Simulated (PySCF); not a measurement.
## Peak assignment

Atom-mapped SMILES (the numbers label the heavy atoms): `[CH2:1]=[CH:2][C:3]1=[C:4]([CH:5]([CH3:6])[CH3:7])[P@@H:8]1=[O:9]`. Each H is labelled by its parent atom. Ha(C1) is cis to C3; Hb(C1) is trans to C3.

[PySCF 2.14.0 with density-fitted response routines: structure optimised with GFN2-xTB; σ from GIAO-PBE0/pcSseg-1; no solvent model; non-relativistic; single conformer; equivalent nuclei averaged]

δ = σ(ref) − σ, references computed at the same level: 13C, 1H vs TMS.

Task: Assign these signals to the numbered atoms. 13C{1H} NMR (computed): δ 176.9 (C), 161.6 (C), 137.4 (CH2), 129.8 (CH), 32.4 (CH), 24.6 (CH3), 22.9 (CH3).

Result: 
```tsv
δ (ppm)	atoms	environment	reason
176.9	C4	fully substituted alkene carbon	–
161.6	C3	fully substituted alkene carbon	an sp2 carbon of a C=C bond
137.4	C1	terminal =CH2 carbon	the olefinic region
129.8	C2	alkene CH	the olefinic region
32.4	C5	allylic sp3 CH	aliphatic region, no heteroatom directly attached
24.6	C7	methyl carbon	aliphatic region, no heteroatom directly attached
22.9	C6	methyl carbon	–
```

C7 and C6 lie closer than the usual error of such a calculation, so a measured spectrum could show them in the other order.

Task: Assign these signals to the numbered atoms. 1H NMR (400 MHz, computed): δ 7.72 (m, 1H), 6.98 (m, 1H), 6.19 (m, 1H), 6.14 (m, 1H), 3.10 (m, 1H), 1.34 (d, 3H), 1.13 (d, 3H).

Result: 
| δ (ppm) | atoms | environment | reason |
| --- | --- | --- | --- |
| 7.72 | H(P8) | hydrogen on a phosphorus bonded to 2 C, O, in a 3-membered ring | – |
| 6.98 | H(C2) | hydrogen on an alkene CH | a vinylic proton, deshielded by the sp2 carbon and the C=C anisotropy |
| 6.19 | Ha(C1) | hydrogen on a terminal =CH2 carbon | olefinic region |
| 6.14 | Hb(C1) | hydrogen on a terminal =CH2 carbon | – |
| 3.10 | H(C5) | hydrogen on an allylic sp3 CH | allylic position |
| 1.34 | H(C7) | hydrogen on a methyl carbon | – |
| 1.13 | H(C6) | hydrogen on a methyl carbon | – |

Ha(C1) and Hb(C1) lie closer than the usual error of such a calculation, so a measured spectrum could show them in the other order.

Splittings by 31P in the carbon and heteronuclear signals aren't shown, as no couplings were computed. Shifts are as computed. Against solution values, carbons near 30 ppm lie about +3 ppm off and those near 130 ppm about +5 ppm. Of 1211 compounds with measured shifts, 218 miss one by over three times the rms of a fit or turn the order of signals round; such compounds aren't used in these exercises. No couplings were computed; multiplicities are counted from neighbouring protons, with m where these are inequivalent, close in shift, in a saturated or five-membered ring or joined by F or P, and br s for small geminal =CH2 splittings.

Time and hardware: the PBE0/pcSseg-1 NMR shielding run behind this (20 atoms in its input) took 34 s (wall time) on one thread of Intel Xeon 6975P-C, with a peak memory of 1 GiB. The host was shared with other jobs, which can slow a run.
